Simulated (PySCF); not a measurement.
Input of a run (PBE0-D3(BJ)/def2-SVP geometry optimisation, gas phase (PySCF 2.14.0)), started from GFN2-xTB:
```
{"job": {"xc": "PBE0", "basis": "def2-SVP", "d3": "d3bj", "grid": 1, "shake": 0.01, "kind": "geom"}, "charge": 0, "multiplicity": 1}
Br     3.011420     0.903840    -0.283840
Si     1.063830     0.345120     0.674930
C     -0.519410     1.083810    -0.120790
C     -1.008660    -0.332120    -0.382540
C      0.207100    -1.186680    -0.071690
H      1.299380     0.458910     2.106440
H     -1.137400     1.692110     0.515040
H     -0.308290     1.646140    -1.038180
H     -1.406820    -0.465600    -1.377140
H     -1.857440    -0.576330     0.315150
H      0.673860    -1.575900    -0.951220
H      0.022110    -2.021580     0.604810
```

Output (energies in Eh, forces in Eh/bohr):
```
step   0  E = -2981.16961371  max force = 0.027531
step   1  E = -2981.17438570  max force = 0.005951
step   2  E = -2981.17471890  max force = 0.002096
step   3  E = -2981.17478364  max force = 0.001144
step   4  E = -2981.17481699  max force = 0.002398
step   5  E = -2981.17484064  max force = 0.006126
step   6  E = -2981.17501024  max force = 0.005065
step   7  E = -2981.17539943  max force = 0.000652
step   8  E = -2981.17560091  max force = 0.001114
step   9  E = -2981.17565125  max force = 0.001017
step  10  E = -2981.17571884  max force = 0.000803
step  11  E = -2981.17573113  max force = 0.000627
step  12  E = -2981.17573711  max force = 0.000364
optimisation converged
```

Problem. Summarise the run.

Solution. The energy falls by 0.167 eV over 13 energy and gradient evaluations, the largest force component goes from 0.0275 to 3.6e-04 Eh/bohr, and the atoms move by 0.260 Å rms after alignment. Among the bonds, Si2–C3, C4–C5 and Si2–H6 change most and about equally (-0.037 to +0.037 Å). Bonds longer at the end by more than 0.005 Å: 8 of 12; shorter: 4. Among the angles that change most is C5–Si2–H6, from 121.4° to 115.3°. Among the dihedrals that turn most is Br1–Si2–C3–H8, from 5° to 25°. The energy never rose by more than 1e-6 Eh on the way. The first step brought 78 % of the lowering.

Problem. What are the final bond lengths?

Solution. Br1–Si2 2.232 Å, Si2–C3 1.883 Å, C3–C4 1.555 Å, C4–C5 1.556 Å, Si2–C5 1.884 Å, Si2–H6 1.492 Å, C3–H7 1.098 Å, C3–H8 1.102 Å, C4–H9 1.102 Å, C4–H10 1.102 Å, C5–H11 1.101 Å, C5–H12 1.099 Å. Numbering counts from 1 in the input's order; the species is `[SiH]1(CCC1)Br`.

The run used 127 basis functions and 79 SCF cycles in all. Hardware: an Arm Neoverse V2 with one thread, shared host with 96 logical CPUs at a one-minute load of 54. Cost: 87 s wall, 0.54 GiB resident at most.

No PBE0-D3(BJ)/def2-SVP frequencies stand behind this structure, so it isn't proved a minimum. One conformer, not necessarily the lowest.
